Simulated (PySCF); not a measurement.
Isopropyl-di-(4-tolyl)phosphan (C17H21P): Computed beside measured shifts

System: Isopropyl-di-(4-tolyl)phosphan (C17H21P), SMILES Cc1ccc(P(c2ccc(C)cc2)C(C)C)cc1.

Atom-mapped SMILES (hydrogens are numbered by the atom that bears them): [CH3:1][c:2]1[cH:3][cH:4][c:5]([P:6]([c:7]2[cH:8][cH:9][c:10]([CH3:11])[cH:12][cH:13]2)[CH:14]([CH3:15])[CH3:16])[cH:17][cH:18]1

Computed with GIAO KT3/pcSseg-2, gas phase, PySCF SCF with an in-house response code, fitting set def2-universal-JFIT, grid level 2, non-relativistic, on the PBE0-D3(BJ)/def2-SVP geometry.

One optimised conformer. Values are averaged over the atoms that symmetry or fast rotation interchanges, on this one geometry and without vibrational averaging. Shifts are the reference shielding less the shielding here, at the same level (13C, 1H against isolated TMS; 31P against isolated H3PO4); nuclei without a reference have shieldings only.

**Question.** What shifts does this level give for P6, and how do they compare with measurement?

**Answer.** 
| atom | nucleus | computed / ppm | measured / ppm | computed less measured | measured against | medium of the measurement |
| --- | --- | --- | --- | --- | --- | --- |
| P6 | 31P | 2.2 | -0.4 | 2.6 | 85 % H3PO4 | C6D6 |

Computed 19F and 31P shifts carry an offset from the reference molecule (CFCl3 is hard for DFT, lone H3PO4 or PH3 isn't the 85 % acid), so differences between compounds are more accurate than the values.

Measured values:  Dissertation zur Erlangung des Doktorgrades der Fakultät für Chemie und Pharmazie der Ludwig-Maximilians-Univ.

Run time: the KT3/pcSseg-2 NMR shielding run behind this (39 atoms in its input) needed 51 s (wall time) on 4 threads of Arm Neoverse V1, with a peak memory of 2.7 GiB. The host was shared with other jobs, which can slow a run.
